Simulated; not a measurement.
Mo, configuration [Kr] 4d5 5s1. All-electron calculation, Dirac Kohn-Sham, PBE, spin-unpolarised, spherical densities, point nucleus; open shells are shared between the two j in proportion to 2j + 1; speed of light set to 171.295 atomic units (1.25 times the physical value, a model run). Program: a radial shooting solver on a logarithmic mesh with Libxc functionals.

Normalised radial functions P(r) = r R(r) (large component), r in bohr:

| r | 4s1/2 | 4p1/2 | 5s1/2 |
|---|---|---|---|
| 0.006472 | 0.1528 | 0.0149 | 0.0426 |
| 0.008772 | 0.1840 | 0.0248 | 0.0513 |
| 0.01198 | 0.2124 | 0.0415 | 0.0592 |
| 0.01624 | 0.2276 | 0.0675 | 0.0635 |
| 0.02201 | 0.2172 | 0.1067 | 0.0605 |
| 0.03007 | 0.1625 | 0.1636 | 0.0453 |
| 0.04075 | 0.0527 | 0.2331 | 0.0146 |
| 0.05523 | -0.1096 | 0.3032 | -0.0307 |
| 0.07546 | -0.2880 | 0.3427 | -0.0804 |
| 0.1023 | -0.3816 | 0.2978 | -0.1062 |
| 0.1386 | -0.2835 | 0.1227 | -0.0780 |
| 0.1893 | 0.0540 | -0.1800 | 0.0170 |
| 0.2566 | 0.4525 | -0.4636 | 0.1273 |
| 0.3478 | 0.5829 | -0.5128 | 0.1579 |
| 0.4751 | 0.1906 | -0.1664 | 0.0373 |
| 0.6439 | -0.5216 | 0.4321 | -0.1627 |
| 0.8797 | -1.0478 | 0.9299 | -0.2627 |
| 1.192 | -1.0089 | 0.9937 | -0.1221 |
| 1.616 | -0.5979 | 0.6893 | 0.1894 |
| 2.207 | -0.2148 | 0.3138 | 0.4786 |
| 2.992 | -0.0467 | 0.0949 | 0.5816 |
| 4.054 | -0.0053 | 0.0171 | 0.4906 |
| 5.539 | -0.0002 | 0.0015 | 0.2927 |
| 7.507 | 0.0000 | 0.0001 | 0.1232 |
| 10.17 | 0.0000 | 0.0000 | 0.0327 |
| 13.9 | 0.0000 | 0.0000 | 0.0046 |
| 18.84 | 0.0000 | 0.0000 | 0.0003 |

4s1/2: eigenvalue -62.989 eV, 3 radial nodes at r = 0.0454, 0.182, 0.518 bohr, <r> = 1.12 bohr, 90 % of the charge inside 1.63 bohr. 4p1/2: eigenvalue -39.252 eV, 2 radial nodes at r = 0.159, 0.520 bohr, <r> = 1.23 bohr, 90 % of the charge inside 1.83 bohr. 5s1/2: eigenvalue -3.975 eV, 4 radial nodes at r = 0.0454, 0.181, 0.504, 1.36 bohr, <r> = 3.64 bohr, 90 % of the charge inside 5.51 bohr.

Time and hardware: the calculation behind this needed 0.16 s (wall time) on one thread (processor not recorded).
